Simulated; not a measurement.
These are the eigenvalues of the occupied orbitals of an atom or ion with whole-number occupations (hartree). Calculated with a radial shooting solver on a logarithmic mesh with Libxc functionals: scalar-relativistic Kohn-Sham, SOGGA, spin-polarised, spherical densities, finite nucleus; Fermi nuclear charge, rms radius of each element as measured or else 0.836 A^(1/3) + 0.57 fm.

1s up: -6397.498
1s down: -6397.498
2s up: -1279.625
2s down: -1279.619
2p up: -986.3101
2p down: -986.3050
3s up: -339.5956
3s down: -339.5933
3p up: -260.8770
3p down: -260.8746
3d up: -209.2138
3d down: -209.2098
4s up: -95.12183
4s down: -95.11712
4p up: -69.60355
4p down: -69.59910
4d up: -49.92755
4d down: -49.92234
4f up: -31.09254
4f down: -31.08762
5s up: -23.96596
5s down: -23.95522
5p up: -15.56693
5p down: -15.55728
5d up: -8.54294
5d down: -8.53275
6s up: -4.39163
6s down: -4.34204
6p up: -2.29336
6p down: -2.19655
5f up: -2.11074
5f down: -2.08638
7s up: -0.74680
6d up: -0.71970
7d up: -0.14979

Which element is it, and in what charge state? The configuration may be excited. Open shells, if any, are filled with parallel spins first.

Answer. Z = 108, hassium, charge +1: Hs+ in [Rn] 5f14 6d5 7s1 7d1. The list shows which subshells hold electrons but not how many an open one holds; the 1s level, -6397.5 hartree, gives Z - s = 113.1 by -(Z - s)^2/2, which with screening and relativity narrows Z to a few neighbours, and the depths of the outer levels then fix element, charge and occupations together.

Time and hardware: the run behind this took 0.42 s of wall time on one thread (processor not recorded).
